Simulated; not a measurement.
All-electron atom: Th+ in [Rn] 5f1 6d1 7p1 (not the ground configuration). Calculated with a radial shooting solver on a logarithmic mesh with Libxc functionals: Dirac Kohn-Sham, PBEsol, spin-unpolarised, spherical densities, finite nucleus; open shells fill j = l - 1/2 first; Fermi nuclear charge, rms radius 5.7848 fm.

Spin-orbit splittings of the eigenvalues, e(l+1/2) - e(l-1/2), with zeta = 2 splitting/(2l+1) and mean radii in bohr:

shell  occ.  splitting (eV)  zeta (eV)  <r> j=l-1/2  <r> j=l+1/2
2p        6            3431       2287      0.04747      0.05742
3p        6           785.7      523.8       0.1431       0.1610
3d       10           161.3      64.53       0.1390       0.1444
4p        6           202.6      135.0       0.3304       0.3665
4d       10           37.48      14.99       0.3644       0.3754
4f       14           9.555      2.730       0.3677       0.3732
5p        6           46.42      30.95       0.7292       0.8090
5d       10           6.790      2.716       0.9171       0.9462
5f        1          0.5835     0.1667        1.680        1.739
6p        6           7.499      5.000        1.744        1.975
6d        1          0.5289     0.2115        2.982        3.115
7p        1          0.8670     0.5780        4.728        5.256

Timing: the run behind this took 0.3 s of wall time on one thread (processor not recorded).
